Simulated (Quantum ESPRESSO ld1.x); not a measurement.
Results of a calculation; reference values are marked as such.
Po44+, configuration [Kr] 4d4. Code: ld1.x of Quantum ESPRESSO 7.5. Model: Dirac Kohn-Sham, BLYP, spin-unpolarised, spherical densities, point nucleus; open shells are shared between the two j in proportion to 2j + 1.

Normalised radial functions P(r) = r R(r) (large component), r in bohr:

```
   r/bohr * 3p3/2, o 4s1/2 (the largest magnitude, 2.49, reaches the edge; | marks zero, & curves that meet)
0.0008564                             * o
 0.001227                             *  o
 0.001759                             *   o
 0.002522                             |*   o
 0.003614                             |*    o
 0.005181                             | *   o
 0.007426                             |  *  o
  0.01064                             |    o*
  0.01526                             | o      *
  0.02187                          o  |            *
  0.03109                     o       |                *
  0.04456                   o         |               *
  0.06388                         o   |      *
  0.09155                   *         |      o
   0.1312   *                         |             o
   0.1881  *                          | o
   0.2696           o   *             |
   0.3864        o                *   |
   0.5539                     o       *
   0.7939                            o*
    1.138                             &
```

3p3/2: eigenvalue -5259.8 eV, 1 radial node at r = 0.0751 bohr, <r> = 0.173 bohr, 90 % of the charge inside 0.258 bohr. 4s1/2: eigenvalue -2755.5 eV, 3 radial nodes at r = 0.0180, 0.0735, 0.195 bohr, <r> = 0.339 bohr, 90 % of the charge inside 0.481 bohr.

Time and hardware: the calculation behind this needed 1.4 s (wall time) on one thread (processor not recorded).
